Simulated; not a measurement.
Values are calculated unless marked as measured or tabulated.
Species: Md80+. Configuration: [Ar] 3d3. Level of theory: Dirac Kohn-Sham, PBE, spin-unpolarised, spherical densities, finite nucleus; open shells fill j = l - 1/2 first; Fermi nuclear charge, rms radius 5.89 fm (estimated from 0.836 A^(1/3) + 0.57 fm) (a radial shooting solver on a logarithmic mesh with Libxc functionals).

Normalised radial functions P(r) = r R(r) (large component), r in bohr:

r          3d3/2
0.001585  0.0014
0.002236  0.0030
0.003179  0.0065
0.004485  0.0141
0.006377  0.0315
0.008995  0.0695
0.01279   0.1543
0.01804   0.3269
0.02565   0.6686
0.03618   1.2397
0.05145   2.0575
0.07258   2.8322
0.1032    3.0456
0.1456    2.3018
0.207     1.0405
0.292     0.2377
0.4151    0.0189
0.5856    0.0004

3d3/2: eigenvalue -11048.2 eV, 0 radial nodes, <r> = 0.111 bohr, 90 % of the charge inside 0.171 bohr.

The run behind this took 0.06 s of wall time on one thread (processor not recorded).
